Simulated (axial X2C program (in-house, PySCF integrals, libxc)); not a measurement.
## RaH: from the spin-free to the two-component result

All values were computed with an axial X2C code built on PySCF integrals. Spin-free means the one-electron spin-free X2C Hamiltonian; two-component (2c) means X2C with spin–orbit coupling and atomic mean-field two-electron Coulomb and Gaunt terms, so the difference of the two also holds small scalar two-electron terms. Basis: Ra dyall-cv3z [15s17p11d7f1g], H dyall-v3z [6s2p1d] (cores contracted in-house); Gaussian nuclei, density fitting, unrestricted open shells. Masses: Ra 226.025 u, H 1.008 u.

Spin-free state: M_S = 1/2, Λ = 0 (beyond evenly filled blocks: σα); fragments Ra + H.

```csv
level,Re (Å),ωe (cm⁻¹),De (eV),μ (D)
PBE0,2.327,1116.6,1.724,-3.81
HF,2.407,1081.2,1.291,-3.79
MP2,2.337,1123.5,1.401,n/a
CCSD,2.356,1093.1,1.638,n/a
CCSD(T),2.353,1091.9,1.592,n/a
BP86,2.335,1084.4,1.848,-3.76
```

Correlated methods: 11 electrons correlated (number of frozen shells: Ra 5 s, 4 p, 3 d, 1 f; H none), 233 virtual spin orbitals or spinors in MP2, 89 natural virtuals in coupled cluster.

Dipoles are positive if H is the positive end.

Two-component determinant lowest at the distance of the search:

Ω = 1/2 (⟨Sz⟩ = 0.50, ⟨Lz⟩ = 0.00 at HF); fragments Ra + H.

```csv
level,Re (Å),ωe (cm⁻¹),De (eV),μ (D)
PBE0,2.319,1125.2,1.747,-3.75
HF,2.398,1088.6,1.308,-3.70
MP2,2.329,1131.7,1.427,n/a
CCSD,2.348,1101.3,1.661,n/a
CCSD(T),2.345,1100.2,1.613,n/a
BP86,2.327,1093.3,1.871,-3.71
```

Question: From the two tables, how do the constants change at the CCSD(T) level (2c against spin-free)?

Answer: At the CCSD(T) level Re decreases by 0.008 Å and ωe rises by 8.3 cm⁻¹; De changes by 0.021 eV.

Occupations by symmetry block were frozen at the best pattern of an incomplete PBE0 search. De is counted from the lowest determinant-based energies of the atoms at the same level, without counterpoise correction. Density functionals use the spin component along the axis (collinear). CCSD and (T) use frozen natural virtuals with an MP2 correction for the truncation; (T) itself is uncorrected, so its De runs slightly low.

Run times: 10 timed runs behind this (inputs of 2 atoms) needed 2.9 to 47 s of wall time each (median 5.8 s), on one thread of AMD EPYC 7B13 (Zen 3). The hosts were shared with other jobs.
